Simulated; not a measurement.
C4H4F4, closed shell: a pair in one relaxed arrangement.

Input (in.yaml):

```yaml
crystal:
  periodic: [false, false, false]
  atoms:
    - {symbol: C, position_ang: [0.069005, 0.602373, -2.811843]}
    - {symbol: C, position_ang: [0.173666, -0.099047, -1.694928]}
    - {symbol: H, position_ang: [0.909264, 1.155023, -3.218145]}
    - {symbol: H, position_ang: [-0.860640, 0.651402, -3.368537]}
    - {symbol: H, position_ang: [-0.666124, -0.655208, -1.292144]}
    - {symbol: H, position_ang: [1.105186, -0.151075, -1.141423]}
    - {symbol: F, position_ang: [0.574693, 1.108975, 3.131636]}
    - {symbol: C, position_ang: [-0.292252, 0.263600, 2.632077]}
    - {symbol: F, position_ang: [-1.531106, 0.539628, 2.955890]}
    - {symbol: C, position_ang: [0.048687, -0.764498, 1.878088]}
    - {symbol: F, position_ang: [1.288047, -1.040691, 1.552429]}
    - {symbol: F, position_ang: [-0.818224, -1.610383, 1.376799]}
basis:
  gaussian: {orbitals: 6-31G}
hamiltonian: {xc: {name: B3LYP}, dispersion: d4}
```

Command:

```bash
dft run in.yaml --threads 2 --pin off --events-out ev --progress --plain --max-ram 32768MiB --backend cpu
```

What the program printed:

```
Functional definition: B3LYP
  name "B3LYP"
  cite "Stephens, Devlin, Chabalowski & Frisch, J. Phys. Chem. 98, 11623 (1994) doi:10.1021/j100096a001"
  cite "Becke, Phys. Rev. A 38, 3098 (1988) doi:10.1103/PhysRevA.38.3098"
  cite "Lee, Yang & Parr, Phys. Rev. B 37, 785 (1988) doi:10.1103/PhysRevB.37.785"
  cite "Vosko, Wilk & Nusair, Can. J. Phys. 58, 1200 (1980) doi:10.1139/p80-159"
  parameter a0 = 0.2
  parameter ax = 0.72
  parameter ac = 0.81
  exchange = (1 - a0 - ax)*slater_x + ax*b88_x + a0*exact_x
  correlation = (1 - ac)*vwn_rpa_c + ac*lyp_c
936 factors; integrals over basis functions are off by at most 2.5e-4 eV
mean field evaluation 1: about -15068.6490 eV, gradient 4.8e1 eV
mean field evaluation 2: about -15067.0436 eV, gradient 5.8e1 eV
mean field evaluation 4: about -15073.5521 eV, gradient 1.7e0 eV
mean field evaluation 8: about -15073.7941 eV, gradient 2.6e-1 eV
mean field evaluation 16: about -15073.7943 eV, gradient 4.7e-5 eV
mean field -15073.79426749 eV, -553.9517219455 hartree, gradient 4.7e-5 eV, S^2 0.000000; 0 other end points of the search recorded, 0 dependent functions left out
reference -15073.79446745 eV, -553.9517292940 hartree; 32, 32 occupied and 48, 48 virtual orbitals, 936 factors
Total energy: -15074.07129109 eV, -553.9619023751 hartree
```

The run took 1.5 s on 2 CPU threads of an AMD EPYC 7R13 (shared host), with 0.77 GiB of host memory at its peak.
